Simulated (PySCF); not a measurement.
Relative stability

The two ends of one reaction step of C2H8AlN, closed shell (PBE0-D4/def2-TZVP).

A:

Al1  (-0.412, -1.368, -0.663)
C2  (0.614, 1.116, 1.466)
N3  (-0.251, -2.465, 0.523)
H4  (0.472, 0.045, 1.627)
C5  (-0.521, 0.105, -1.908)
H6  (-0.327, 1.581, 1.171)
H7  (1.364, 1.283, 0.692)
H8  (0.957, 1.571, 2.395)
H9  (-0.268, -3.346, 0.993)
H10  (-1.230, 0.854, -1.550)
H11  (-0.851, -0.241, -2.890)
H12  (0.455, 0.582, -2.019)
(Å)

B:

```csv
atom,x (Å),y (Å),z (Å)
Al1,-0.0119,-0.1657,0.0891
C2,0.4122,1.4324,1.1302
N3,-0.0612,-1.7293,0.9259
H4,0.1166,-1.8657,1.9077
C5,-0.3838,-0.1261,-1.8286
H6,-0.4099,2.1551,1.0971
H7,1.2909,1.9468,0.7274
H8,0.6130,1.2106,2.1815
H9,-0.2706,-2.6121,0.4885
H10,-1.2171,0.5460,-2.0578
H11,-0.6345,-1.1112,-2.2306
H12,0.4782,0.2493,-2.3901
```

Computed with PySCF 2.14 with density fitting (its default auxiliary sets; JK sets also for MP2 and CCSD(T)) (basis: def2-TZVPP); correlated methods freeze the cores. B3LYP uses VWN-RPA correlation.

Question: Which structure is lower at CCSD(T), and by how much? (To be estimated.)

Answer: By the calculation: B, by 245.2 kJ/mol (electronic energy, against the other). By their contacts, A is a complex of CH₄AlN ([CH3][Al][NH]) + CH₄ and B is C₂H₈AlN ([CH3][Al]([CH3])[NH2]).

All methods give the same order:

```
   method  E(B) − E(A) (kJ/mol)
    SPW92                -252.5
   PBE-D4                -234.6
r2SCAN-D4                -249.2
  PBE0-D4                -255.8
 B3LYP-D4                -240.1
 BHLYP-D4                -261.8
  wB97M-V                -253.6
       HF                -273.0
      MP2                -241.2
     CCSD                -253.5
  CCSD(T)                -245.2
```

No T1 diagnostic of these runs exceeds 0.017.

Labels in which every atom is bracketed show which atoms are joined, not bond orders.

For scale, one of the runs: CCSD(T)/def2-TZVPP, 247 basis functions, launched by `OMP_NUM_THREADS=4 python run.py`. Time: 23 min of wall clock on 4 CPU threads of an Intel Xeon; the host was shared. Peak host memory: 4.7 GiB.
